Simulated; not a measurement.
Pu, 94 electrons, occupied as [Rn] 5f5 7s2 7p1 (not the ground configuration). Method: scalar-relativistic Kohn-Sham, BLYP, spin-polarised, spherical densities, point nucleus; open shells are filled with parallel spins first (spin-orbit coupling, left out, can overturn this in heavy ions); computed with a radial shooting solver on a logarithmic mesh with Libxc functionals.

Unscreened Slater integrals over Kohn-Sham orbitals (hartree). They are taken over the spin-up orbitals.

F0(7p,7p): 0.16639
F2(7p,7p): 0.089644
F0(7p,7s): 0.19199
G1(7p,7s): 0.10112
F0(7p,5f): 0.21612
F2(7p,5f): 0.032590
G2(7p,5f): 0.0079830
G4(7p,5f): 0.0071077
F0(7p,6p): 0.21258
F2(7p,6p): 0.043896
G0(7p,6p): 0.0069926
G2(7p,6p): 0.0095852
F0(7s,7s): 0.24236
F0(7s,5f): 0.30618
G3(7s,5f): 0.019318
F0(7s,6p): 0.29790
G1(7s,6p): 0.028941
F0(5f,5f): 0.69795
F2(5f,5f): 0.34353
F4(5f,5f): 0.22279
F6(5f,5f): 0.16297
F0(5f,6p): 0.57841
F2(5f,6p): 0.26299
G2(5f,6p): 0.18278
G4(5f,6p): 0.13348
F0(6p,6p): 0.52153
F2(6p,6p): 0.28485

Derived for the open shells (J is the average intra-shell exchange parameter used in DFT+U). 5f: F4/F2 = 0.649, F6/F2 = 0.474, J = (286 F2 + 195 F4 + 250 F6)/6435 = 0.02835 hartree. 7p: J = F2/5 = 0.01793 hartree.

Cost: the calculation behind this needed 0.51 s of wall time on one thread (processor not recorded).
